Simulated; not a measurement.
Species: CH₃GeNSi, SMILES `N#[C][Ge][SiH3]` (charge 0, multiplicity 3).

**Question.** Give a relaxed geometry from the program with PBE0-D3(BJ)/def2-TZVP.

**Answer.** One answer among several that fit: the end point of this relaxation (other conformers can exist; outside a Z-matrix the atoms follow the SMILES, hydrogens last).
Z-matrix (Å, degrees):
```
Si
H 1 1.4811
H 1 1.4839 2 111.13
H 1 1.4840 2 111.09 3 123.96
Ge 1 2.3849 2 104.98 4 117.84
C 5 1.9008 1 117.22 2 179.72
N 6 1.1585 1 147.30 2 179.56
```
